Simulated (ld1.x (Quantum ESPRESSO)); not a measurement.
Pseudopotential generation for protactinium: TM, LDA (PZ), fully relativistic.

ld1.x (Quantum ESPRESSO) 7.5 input, shortened:

```
&input
   title='Pa', zed=91., rel=2, dft='PZ', iswitch=3,
   config='[Rn] 5f2 6d0 7s0 7p0', rel_dist='average'
 /
 &inputp
   pseudotype=2, tm=.true., lloc=0,
   nlcc=.true., rcore=0.90
 /
4
6P  2  1   6.00   0.00  1.65  1.65  0.0
6D  3  2   0.00   0.00  2.55  2.55  0.0
5F  4  3   2.00   0.00  1.05  1.05  0.0
6S  1  0   2.00   0.00  2.65  2.65  0.0
 &test
   configts(1)='5f2 6s2 6p6 6d0 7s0 7p0'
 /
```

Open shells are filled in proportion to 2j + 1 (rel_dist='average').

All-electron outer shells of the reference configuration (LDA (PZ), scalar-relativistic, ld1.x):

```csv
shell,level (eV),outermost node (bohr),outermost maximum (bohr)
5p,-219.27,0.41,0.71
5d,-115.53,0.43,0.82
6s,-68.21,0.80,1.39
6p,-44.48,0.91,1.65
5f,-24.51,0.45,1.11
6d,-22.10,1.10,2.26
7s,-21.53,1.75,3.09
7p,-15.61,2.13,3.82
```

Task: Is a potential produced?

Result: No. ld1.x (Quantum ESPRESSO) 7.5 stopped with "run_pseudo: Errors in PS-KS equation": the pseudo-atom solver did not find the valence states with the expected number of nodes, which is the usual sign of a ghost state. Before that it printed "Warning: n=2, l=1 expected 0 nodes, found 1".

Run time: the run behind this lasted 1.1 s of wall time on one thread (processor not recorded).
